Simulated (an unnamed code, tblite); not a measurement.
Removing and adding an electron: `CCC(C)(CC(C)(C)C(=O)OC)C(=O)OC`. Total charge 0; singlet. Geometry: PBE-D4/def2-SVP. The unnamed code, gas phase; energy differences of separate SCF runs; the oxidised species was run as a doublet alone; the reduced species was run as a doublet alone.

```xyz
38

C    -0.274   -0.110   -3.192
C    -1.258   -0.738   -2.206
C    -0.856   -0.770   -0.688
C    -2.054   -1.355    0.076
C    -0.462    0.666   -0.257
C    -0.200    1.005    1.247
C    -1.491    1.154    2.070
C     0.757   -0.001    1.921
C     0.479    2.389    1.230
O    -0.015    3.428    1.631
O     1.723    2.331    0.688
C     2.419    3.578    0.609
C     0.381   -1.672   -0.607
O     1.509   -1.344   -0.935
O     0.083   -2.928   -0.183
C     1.189   -3.837   -0.146
H     0.724   -0.585   -3.137
H    -0.137    0.975   -3.010
H    -0.653   -0.222   -4.228
H    -1.472   -1.786   -2.510
H    -2.233   -0.205   -2.258
H    -2.391   -2.300   -0.393
H    -1.815   -1.586    1.131
H    -2.901   -0.640    0.059
H    -1.253    1.357   -0.622
H     0.463    0.912   -0.811
H    -2.204    1.841    1.574
H    -1.263    1.586    3.064
H    -1.988    0.180    2.224
H     0.985    0.318    2.958
H     0.290   -1.005    1.982
H     1.706   -0.092    1.363
H     1.872    4.297   -0.035
H     3.409    3.350    0.176
H     2.530    4.034    1.614
H     0.777   -4.807    0.187
H     1.965   -3.484    0.563
H     1.656   -3.935   -1.146
```

The xTB rows come from tblite. Single mean-field runs in def2-TZVP are fitted with def2-universal-jkfit. HOMO above LUMO, or a gap near zero within one spin, warns that the state may not be the lowest or that an electron is smeared out.

```tsv
level	−HOMO (eV)	vertical IE (eV)	−LUMO (eV)	vertical EA (eV)	HOMO–LUMO gap (eV)	IE − EA (eV)	remarks
GFN1-xTB	12.23	14.49	7.25	4.56	4.98	9.93	–
GFN2-xTB	10.95	13.17	6.43	3.76	4.53	9.41	–
PBE-D4/def2-TZVP	6.09	8.53	1.04	-1.09	5.06	9.62	HOMO above zero (-1 doublet), gap within one spin near zero (+1 doublet), gap within one spin near zero (-1 doublet)
B97M-V/def2-TZVP	6.58	8.84	0.72	-1.26	5.86	10.10	HOMO above zero (-1 doublet), gap within one spin near zero (+1 doublet)
PBE0-D4/def2-TZVP	7.69	9.26	-0.09	-1.47	7.77	10.73	HOMO above zero (-1 doublet)
```

Relaxing the reduced species (PBE-D4/def2-SVP) changes its energy by -0.37 eV at PBE-D4/def2-TZVP, so the adiabatic electron affinity to this nearest minimum is -0.72 eV. At PBE0-D4/def2-TZVP it is -1.14 eV. The highest occupied level of the relaxed charge -1 doublet lies above zero (up to 2.33 eV). By energy differences, losing it releases 0.72 eV (each at its own geometry, to the charge 0 singlet, at PBE-D4/def2-TZVP).     A HOMO above zero means that the electron is unbound at that level or that self-interaction error raises the level; the energy of removing that electron tells which. Raw xTB energy differences between charge states are shifted by several eV; the methods need an empirical correction for them. Sets without diffuse functions give affinities that are too small. A negative affinity means that the extra electron isn't bound; its size then hangs on the basis.

Wall time of the runs with 38 atoms in the input: PBE-D4/def2-TZVP single point in the unnamed code (4 runs), 4.4 to 6 s each on one NVIDIA H100 GPU, with 2 threads; PBE0-D4/def2-TZVP single point in the unnamed code (3 runs), 4.4 to 7.5 s each on one NVIDIA H100 GPU, with 2 threads; B97M-V/def2-TZVP single point in the unnamed code (3 runs), 8.1 to 12 s each on one NVIDIA H100 GPU, with 2 threads. They ran on 2 threads of AMD EPYC 7R13, plus one NVIDIA H100 GPU. The times give a sense of scale, and aren't a controlled comparison. The hosts and some GPUs were shared, and the unnamed code was a development build.
